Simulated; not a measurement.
The tellurium ion Te18+, configuration [Ar] 3d10 4s2 4p4.

All-electron calculation, scalar-relativistic Kohn-Sham, PBEsol, spin-polarised, spherical densities, finite nucleus; open shells are filled with parallel spins first (spin-orbit coupling, left out, can overturn this in heavy ions); Fermi nuclear charge, rms radius 4.7423 fm. Program: a radial shooting solver on a logarithmic mesh with Libxc functionals.

Energy parts (eV):
| part | energy |
|---|---|
| total | -181268.718 |
| kinetic | 190084.635 |
| electron-nucleus | -422033.551 |
| Hartree | 54921.801 |
| exchange-correlation | -4241.602 |

Orbitals (lengths in bohr, moments of r in powers of bohr; <r^-3> diverges for s and p1/2; r(max) is where P^2 peaks):
| orbital | occ. | eigenvalue (eV) | <r^-3> | r(max) | <r^2> |
|---|---|---|---|---|---|
| 1s up | 1 | -32095.13 | - | 0.01794 | 0.001049 |
| 1s down | 1 | -32094.23 | - | 0.01794 | 0.001049 |
| 2s up | 1 | -5328.550 | - | 0.1014 | 0.01692 |
| 2s down | 1 | -5328.014 | - | 0.1014 | 0.01692 |
| 2p up | 3 | -4834.791 | 5400 | 0.08121 | 0.01337 |
| 2p down | 3 | -4833.975 | 5399 | 0.08122 | 0.01337 |
| 3s up | 1 | -1423.304 | - | 0.2914 | 0.1168 |
| 3s down | 1 | -1422.403 | - | 0.2915 | 0.1166 |
| 3p up | 3 | -1262.618 | 1043 | 0.2847 | 0.1165 |
| 3p down | 3 | -1261.600 | 1043 | 0.2847 | 0.1163 |
| 3d up | 5 | -1021.924 | 145.0 | 0.2354 | 0.1006 |
| 3d down | 5 | -1020.923 | 145.1 | 0.2354 | 0.1004 |
| 4s up | 1 | -571.5690 | - | 0.6663 | 0.5398 |
| 4s down | 1 | -566.5480 | - | 0.6655 | 0.5403 |
| 4p up | 3 | -515.4655 | 268.0 | 0.6878 | 0.5818 |
| 4p down | 1 | -510.4869 | 268.1 | 0.6872 | 0.5831 |

The highest occupied level is 4p down at -510.49 eV. For comparison, the ionisation energy in NIST's Atomic Spectra Database is 522 eV (theoretical). In exact Kohn-Sham theory the highest level is minus the ionisation energy, but local and semilocal functionals leave it too shallow, through self-interaction and a potential that decays too fast; potentials with the right tail come closer.

The run behind this took 0.17 s on one thread (processor not recorded).
